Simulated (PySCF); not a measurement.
**Telling isomers of C$_{5}$H$_{3}$ClF$_{4}$ apart by NMR**

- NMR shieldings at PBE0/pcSseg-1/GIAO
- structure optimised with GFN2-xTB
- program: PySCF
- no relativistic terms, no solvent model, a single conformation, rapidly exchanging positions averaged

Shifts are taken against calculated references (same method and geometry level): $^{1}$H (σref 31.72) and $^{13}$C (σref 186.93) against TMS. Splittings of carbon signals by F and P are missing where no couplings were computed. Where no couplings were computed, multiplicities follow the n + 1 count of equivalent neighbours, and m marks all less simple cases (inequivalent or close neighbours, rings, F or P nearby). Shifts are as computed. Against solution values, carbons near 30 ppm lie about +3 ppm off and those near 130 ppm about +5 ppm; carbons on Cl a further +6 ppm (rms about the fit 2.1 ppm; single classes can miss by 10 ppm). Of 1328 compounds with measured shifts, 309 miss one by over three times the rms of a fit or turn the order of signals round; such compounds aren't used in these exercises. Signals without a measured value on file couldn't be tested in this way; 1H shifts scatter by 0.2 ppm about their fit, and single ones miss by 0.5 ppm. Carbons bonded to Cl come out too deshielded.

(1) Tabulate the signals of `C=C(/C(Cl)=C\F)C(F)(F)F`, `C=C/C(=C(/F)Cl)C(F)(F)F` and their relative energies.

(2) What is the quickest way to tell C=C(/C(Cl)=C\F)C(F)(F)F from C=C/C(=C(/F)Cl)C(F)(F)F?

Answers

(1) 
```tsv
SMILES	carbon types	δC	δH	E rel. (kcal/mol)
C=C(/C(Cl)=C\F)C(F)(F)F	3×C 1×CH 1×CH2	158.0, 141.6, 132.5, 131.2, 125.3	7.28 (m, 1H), 6.55 (m, 1H), 6.42 (m, 1H)	1.2
C=C/C(=C(/F)Cl)C(F)(F)F	3×C 1×CH 1×CH2	165.9, 133.0, 131.4, 130.0, 116.5	6.54 (m, 1H), 6.20 (m, 1H), 5.95 (m, 1H)	0.0
```

Energies are electronic energies at PBE0/pcSseg-1 on these geometries, without zero-point or thermal terms, each for the one conformer computed, which needn't be the lowest.

(2) Both give the same number of carbon signals, with the same numbers of each carbon type, so the positions decide. The first has an alkene CH at 158.0 ppm, the second an alkene CH at 133.0 ppm. Their most deshielded carbons lie at 158.0 and 165.9 ppm. In the proton spectra the most deshielded non-exchanging signals are 7.28 (m, 1H) and 6.54 (m, 1H).

Cost: of two timed runs behind this (PBE0/pcSseg-1 NMR shielding; inputs of 13 atoms), the shorter needed 37 s of wall time and the longer 39 s, on one thread of Arm Neoverse V1 (where recorded). Some hosts were shared with other jobs.
